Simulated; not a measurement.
```xyz
14

Si    1.955    1.974    0.908
B     0.806    0.421    0.442
C    -0.014   -0.583    1.174
Si   -0.812    0.144   -0.552
Si   -1.532   -1.754   -1.680
H     2.324    2.043    2.350
H     3.215    1.871    0.117
H     1.291    3.253    0.532
H    -0.229   -0.506    2.239
H    -0.182   -1.602    0.816
H    -1.797    1.262   -0.567
H    -2.890   -2.175   -1.242
H    -0.566   -2.847   -1.392
H    -1.567   -1.499   -3.145
```

Total charge 0; spin multiplicity 1.

Q: List the B3LYP/def2-TZVPP orbital energies in eV. (Estimate.)

A: the program gave: Occupied: -1799.15, -1799.09, -1798.49, -277.00, -183.68, -143.71, -143.65, -143.07, -99.03, -99.02, -99.02, -99.02, -98.94, -98.91, -98.38, -98.38, -98.36, -19.84, -15.38, -14.85, -13.93, -12.23, -11.94, -9.91, -9.88, -9.49, -9.44, -9.05, -8.55, -7.89, -6.53. Lowest empty: -2.14, -0.85, -0.13, 0.22, 0.58, 0.79, 1.06, 1.25.

B3LYP here is the variant with VWN-RPA as its local correlation; programs differ in this.
